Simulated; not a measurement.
Reactions of `[CH3][Ga]([SH])[SH]`.

Gas-phase electronic energies from the program, PBE0-D4/def2-TZVP geometries. CCSD(T)/CBS adds triple-zeta CCSD(T) − MP2 to the extrapolated MP2 energy (def2 sets, frozen cores). This one scheme is used for every species. DFT in def2-TZVPP. B3LYP here is the variant with VWN-RPA as its local correlation; programs differ in this. No spin–orbit coupling; open shells (•) take unrestricted orbitals. def2 core potentials past Kr. For Br, Ga, In, Sn outer-core shells are correlated without core-valence functions, which leaves a few kJ/mol of doubt a bond. Scalar relativity is left out up to krypton. Each species was taken in one conformer, which may not be the lowest.

```tsv
reaction	CCSD(T)/CBS(def2) (kJ/mol)
`[CH3][Ga]([SH])[SH]` → `[CH3][Ga][SH]`• + `[SH]`•	?
`[CH3][Ga]([SH])[SH]` + CH₃OH → `C[O][Ga]([CH3])[SH]` + H₂S	37
`[CH3][Ga]([SH])[SH]` → `[CH3]`• + `[SH][Ga][SH]`•	345
`[CH3][Ga]([SH])[SH]` + `[F][SnH2][Br]` → `[CH3][Ga]([SH])[Br]` + `[F][SnH2][SH]`	?
`[CH3][Ga]([SH])[SH]` + H₂ → `[SH][GaH][SH]` + CH₄	-24
`[CH3][Ga]([SH])[SH]` + `[NH2][InH][Cl]` → `[SH][GaH][SH]` + `[CH3][In]([NH2])[Cl]`	10
`[CH3][Ga]([SH])[SH]` + `[OH][In]([F])[SH]` → `C[O][In]([F])[SH]` + `[SH][GaH][SH]`	107
`[CH3][Ga]([SH])[SH]` + `CO[C](=N)[SnH3]` → `C[O][Ga]([CH3])[SH]` + `N=[C](S)[SnH3]`	?
`[CH3][Ga]([SH])[SH]` → `[CH3][GaH][S]S`	147
`[CH3][Ga]([SH])[SH]` + `N=[CH][SnH3]` → `[CH3][GaH][SH]` + `N=[C](S)[SnH3]`	111
```

Q: Fill in the missing values. (Estimate.)

A: The calculation gave: `[CH3][Ga]([SH])[SH]` → `[CH3][Ga][SH]`• + `[SH]`•: +387.0 kJ/mol; `[CH3][Ga]([SH])[SH]` + `[F][SnH2][Br]` → `[CH3][Ga]([SH])[Br]` + `[F][SnH2][SH]`: -1.3 kJ/mol; `[CH3][Ga]([SH])[SH]` + `CO[C](=N)[SnH3]` → `C[O][Ga]([CH3])[SH]` + `N=[C](S)[SnH3]`: +52.2 kJ/mol.

Largest T1 diagnostic: 0.016, for `C[O][In]([F])[SH]`.

Wall-clock times of runs on species here (2 to 12 atoms): PBE0-D4/def2-TZVPP single point (23 runs), 0.05 to 18 s each on 2 to 4 threads, plus one NVIDIA H100 GPU for one of the runs; PBE0-D4/def2-TZVP vibrational analysis (18 runs), 0.15 s to 3.4 min each on 2 to 4 threads, plus one NVIDIA H100 GPU for one of the runs. They ran on various AMD EPYC, Arm Neoverse and Intel Xeon processors (where recorded). Some hosts and some GPUs were shared with other jobs. The program was a development build.
